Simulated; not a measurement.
`CC(=S)[SiH2]O` + `[OH][MgH]` → `C[O][MgH]` + `O[SiH2]C=S`  (substitution at a C–C bond)

Program: an electronic-structure code. Geometries: PBE0-D4/def2-TZVP. ΔE: electronic, gas phase. CCSD(T)/CBS is the MP2 limit (def2-TZVPP, def2-QZVPP) plus CCSD(T) − MP2 in def2-TZVPP, frozen cores. DFT in def2-TZVPP. For Mg outer-core shells are correlated without core-valence functions, which leaves a few kJ/mol of doubt a bond. One conformer a species, not always the lowest.

```json
{"level": "B97M-V", "ΔE (eV)": "0.86"}
{"level": "CAM-B3LYP-D4", "ΔE (eV)": "0.81"}
```

Q: What does CCSD(T)/CBS give? (Best estimate.)

A: The calculation gave: +0.87 eV. The listed levels differ from it by -0.01, -0.06 eV.

Largest T1 diagnostic among the species: 0.015.

At CCSD(T), def2-SVP lies −0.17 eV from the extrapolated value and def2-TZVPP −0.04 eV. In def2-TZVPP, CCSD(T) changes the Hartree–Fock value by +0.15 eV (the triples alone add +0.03 eV) and MP2 changes it by +0.25 eV.

CCSD(T)/CBS has its own doubt, a few kJ/mol and more with outer-core shells, so smaller differences from it don't rank the levels.

Wall times of runs on species here (4 to 11 atoms): PBE0-D4/def2-TZVPP single point (4 runs), 0.4 to 3.6 s each; PBE0-D4/def2-TZVP vibrational analysis (4 runs), 4.2 s to 2.2 min each. They ran on 2 to 4 threads of Arm Neoverse V1 or Intel Xeon 6975P-C (where recorded). Some hosts were shared, so the times are rough. The program was a development build.
